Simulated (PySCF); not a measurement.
Isomers of [C7H7OS]+.

All values: B3LYP/def2-SVPD (PySCF) at GFN2-xTB geometries, gas phase, one conformer each. Core orbitals are frozen in the response; Δα² is half the sum of the squared differences of the principal polarisabilities.

Question: Rank by HOMO–LUMO gap, lowest first.
A. `[CH2:1]=[CH:2][C:3](=[CH2:4])[c:5]1[cH:6][o:7][cH+:8][s:9]1` (charge +1) with C1–C2–C3–C4 -155°, C2–C3–C5–C6 29°
B. `[CH:1]1=[C:2]([c:3]2[cH:4][o:5][cH+:6][s:7]2)[CH2:8][CH2:9]1` (charge +1) with C1–C2–C3–C4 -179°
C. `[CH:1]#[C:2][CH2:3][S:4][c:5]1[cH:6][c+:7]1[O:8][CH3:9]` (charge +1) with C2–C3–S4–C5 132°, C3–S4–C5–C6 0°, C6–C7–O8–C9 -1°
D. `[CH:1]#[C:2][c:3]1[cH:4][c+:5]1[CH2:6][S@:7]([CH3:8])=[O:9]` (charge +1) with C4–C5–C6–S7 -63°, C5–C6–S7–C8 118°
E. `[CH:1]#[C:2][CH2:3][c+:4]1[o:5][cH:6][c:7]([CH3:8])[s:9]1` (charge +1) with C2–C3–C4–O5 86°

Answer: A (3.10 eV), B (3.45 eV), D (3.95 eV), E (4.37 eV), C (5.17 eV).

Question: Rank by HOMO energy, highest first.
A. `[CH:1]#[C:2][CH2:3][c+:4]1[o:5][cH:6][c:7]([CH3:8])[s:9]1` (charge +1) with C2–C3–C4–O5 86°
B. `[CH:1]#[C:2][c:3]1[c:4]([S@@:5]([CH3:6])=[O:7])[c+:8]1[CH3:9]` (charge +1) with C3–C4–S5–C6 91°
C. `[CH2:1]=[CH:2][C:3](=[CH2:4])[c:5]1[cH:6][o:7][cH+:8][s:9]1` (charge +1) with C1–C2–C3–C4 -155°, C2–C3–C5–C6 29°
D. `[CH:1]#[C:2][CH2:3][S:4][c:5]1[cH:6][c+:7]1[O:8][CH3:9]` (charge +1) with C2–C3–S4–C5 132°, C3–S4–C5–C6 0°, C6–C7–O8–C9 -1°
E. `[CH:1]1=[C:2]([c:3]2[cH:4][o:5][cH+:6][s:7]2)[CH2:8][CH2:9]1` (charge +1) with C1–C2–C3–C4 -179°

Answer: C (-10.82 eV), E (-11.04 eV), D (-11.35 eV), B (-11.50 eV), A (-11.71 eV).

All values together:

```tsv
SMILES	HOMO (eV)	LUMO (eV)	α (Å³)	Δα (Å³)
C=CC(=C)c1co[cH+]s1	-10.82	-7.72	14.71	8.34
C#Cc1c([S@@](C)=O)[c+]1C	-11.50	-7.58	15.90	10.48
C#Cc1c[c+]1C[S@](C)=O	-11.34	-7.39	15.85	11.44
C#CC[c+]1occ(C)s1	-11.71	-7.34	14.20	7.09
C#CCSc1c[c+]1OC	-11.35	-6.17	15.44	13.05
C1=C(c2co[cH+]s2)CC1	-11.04	-7.59	15.00	12.10
```

Conformers: `[CH2:1]=[CH:2][C:3](=[CH2:4])[c:5]1[cH:6][o:7][cH+:8][s:9]1` (charge +1) with C1–C2–C3–C4 -155°, C2–C3–C5–C6 29°; `[CH:1]#[C:2][c:3]1[c:4]([S@@:5]([CH3:6])=[O:7])[c+:8]1[CH3:9]` (charge +1) with C3–C4–S5–C6 91°; `[CH:1]#[C:2][c:3]1[cH:4][c+:5]1[CH2:6][S@:7]([CH3:8])=[O:9]` (charge +1) with C4–C5–C6–S7 -63°, C5–C6–S7–C8 118°; `[CH:1]#[C:2][CH2:3][c+:4]1[o:5][cH:6][c:7]([CH3:8])[s:9]1` (charge +1) with C2–C3–C4–O5 86°; `[CH:1]#[C:2][CH2:3][S:4][c:5]1[cH:6][c+:7]1[O:8][CH3:9]` (charge +1) with C2–C3–S4–C5 132°, C3–S4–C5–C6 0°, C6–C7–O8–C9 -1°; `[CH:1]1=[C:2]([c:3]2[cH:4][o:5][cH+:6][s:7]2)[CH2:8][CH2:9]1` (charge +1) with C1–C2–C3–C4 -179°.

Cost: 6 timed runs behind this (TDDFT B3LYP/def2-SVPD; inputs of 16 atoms) needed 54 to 67 s of wall time each (median 59 s), on one thread of Arm Neoverse V2. The hosts were shared with other jobs.
